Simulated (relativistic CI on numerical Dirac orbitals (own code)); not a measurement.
**Forbidden lines of Fr LXX**

Calculated at this level of theory: Dirac-Coulomb-Breit CI, orbitals from a KLI potential per configuration, a model potential for QED, unscaled Slater integrals (own radial code, finite nucleus).

Configurations in the expansion (outside the closed core [Ne]): 3s2 3p6, 3s2 3p5 3d, 3s 3p6 3d, 3s2 3p5 4s, 3s2 3p5 4p, 3s2 3p5 4d, 3s2 3p5 4f, 3s 3p6 4s, 3p6 3d2, 3p5 3d3, 3p5 3d2 4s, 3p5 3d2 4p, 3p5 3d2 4d, 3p5 3d2 4f, 3p6 3d 4s, 3p5 3d 4s2, 3p5 3d 4s 4p, 3p5 3d 4s 4d, 3p5 3d 4s 4f. Double excitations out of closed p, d and f shells are left out; levels of such configurations are missing from the list, as are those of other unlisted configurations, and high levels can miss mixing partners.

```
λ vac (nm)                 Lower                  Upper  Type   A (s⁻¹)  log gf
   0.38808  3s2 3p5 3d 3P°_0 [2]  3s2 3p5 4s 3P°_2 [87]    E2  8.70e+09   -4.01
   0.38993  3s2 3p5 3d 3P°_1 [3]  3s2 3p5 4s 3P°_2 [87]    E2  2.43e+10   -3.56
   0.39031  3s2 3p5 3d 3F°_3 [4]  3s2 3p5 4s 3P°_2 [87]    E2  2.36e+10   -3.57
   0.39100  3s2 3p5 3d 3D°_2 [5]  3s2 3p5 4s 3P°_2 [87]    E2  2.94e+10   -3.47
   0.41065  3s2 3p5 3d 3F°_4 [6]  3s2 3p5 4s 3P°_2 [87]    E2  6.94e+10   -3.06
   0.41163  3s2 3p5 3d 1D°_2 [7]  3s2 3p5 4s 3P°_2 [87]    E2  1.07e+10   -3.87
   0.41350  3s2 3p5 3d 3D°_3 [8]  3s2 3p5 4s 3P°_2 [87]    E2  3.02e+10   -3.41
   0.79610   3s 3p6 3d 3D_1 [14]      3p6 3d2 3P_1 [23]    E2  3.22e+09   -4.04
   0.79964   3s 3p6 3d 3D_1 [14]      3p6 3d2 3P_2 [21]    E2  2.27e+09   -3.96
   0.80233   3s 3p6 3d 3D_2 [15]      3p6 3d2 1G_4 [22]    E2  3.01e+09   -3.58
   0.80399   3s 3p6 3d 3D_3 [16]      3p6 3d2 3F_4 [28]    E2  4.24e+09   -3.43
   0.80687   3s 3p6 3d 1D_2 [17]      3p6 3d2 1D_2 [29]    E2  5.38e+09   -3.58
   0.81149   3s 3p6 3d 3D_2 [15]      3p6 3d2 3F_3 [20]    E2  2.18e+09   -3.82
   0.81325   3s 3p6 3d 1D_2 [17]      3p6 3d2 3F_4 [28]    E2  2.40e+09   -3.67
   0.90456   3s 3p6 3d 1D_2 [17]      3p6 3d2 1G_4 [22]    E2  1.21e+09   -3.87
   0.90712   3s 3p6 3d 3D_2 [15]      3p6 3d2 3F_2 [18]    E2  2.37e+09   -3.84
    1.6000  3s2 3p5 3d 3F°_4 [6]  3s2 3p5 3d 3F°_3 [13]    M1  2.58e+09   -3.16
    1.6280  3s2 3p5 3d 1D°_2 [7]  3s2 3p5 3d 3P°_2 [12]    M1  1.53e+09   -3.52
    1.6365  3s2 3p5 3d 3F°_3 [4]  3s2 3p5 3d 3F°_2 [10]    M1  2.72e+09   -3.26
    1.6442  3s2 3p5 3d 3D°_3 [8]  3s2 3p5 3d 3F°_3 [13]    M1  1.08e+09   -3.52
```

Terms are leading LS components. Brackets give the number of a level in order of energy, since labels repeat. The list gives strong lines, with weight on those to low levels, among the lowest 200 of 1944 levels, so that lines to higher ones, which can be the strongest, are missing. Levels whose partners in the same complex of configurations lie outside the list can be far off, and so can their lines. Rates are taken at the computed energies, electric ones in the length gauge.

At this charge energies of transitions that change n are usually good to better than 1 %, and those within a shell (Δn = 0) to a few per cent.

Question: From the table, what is the radiative lifetime of 3s2 3p5 4s 3P°_2?

Answer: The listed rates from this level add up to about 1.96e+11 s⁻¹, 98 % of its decay; with all channels τ = 4.97e-12 s.

LS names give the leading component of a level, which can be under half, so a name can repeat, a term be missing and a line seem to break the LS rules.

Time and hardware: the calculation behind this took 2.5 s on one thread of Arm Neoverse N1. The host was shared, so the time is rough.
